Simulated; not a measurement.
The numbers below are computed, except where a source is named.
Question: Valence configurations of At. Level of theory: scalar-relativistic Kohn-Sham, r2SCAN, spin-polarised, spherical densities, finite nucleus; open shells are filled with parallel spins first (spin-orbit coupling, left out, can overturn this in heavy ions); meta-GGA in the generalised Kohn-Sham scheme; Fermi nuclear charge, rms radius 5.5391 fm (a radial shooting solver on a logarithmic mesh with Libxc functionals). Order these by energy: [Xe] 4f13.5 5d10 6s2 6p5.5; [Xe] 4f14 5d9 6s2 6p6; [Xe] 4f13 5d10 6s2 6p6; [Xe] 4f14 5d10 6s1.5 6p5.5; [Xe] 4f14 5d9.5 6s2 6p5.5; [Hg] 6p5.

Answer: From the lowest, in eV above it: [Hg] 6p5 0.000; [Xe] 4f14 5d10 6s1.5 6p5.5 6.497; [Xe] 4f14 5d9.5 6s2 6p5.5 17.339; [Xe] 4f14 5d9 6s2 6p6 35.336; [Xe] 4f13.5 5d10 6s2 6p5.5 97.374; [Xe] 4f13 5d10 6s2 6p6 199.52. NIST lists [Hg] 6p5 as the ground configuration; this level of theory agrees among the configurations tried. The energies are those of spherical high-spin densities, not of single terms.

Time and hardware: 6 timed runs behind this took 0.32 to 0.34 s of wall time each (median 0.33 s), on one thread of Arm Neoverse N1. The hosts were shared with other jobs, which can slow a run.
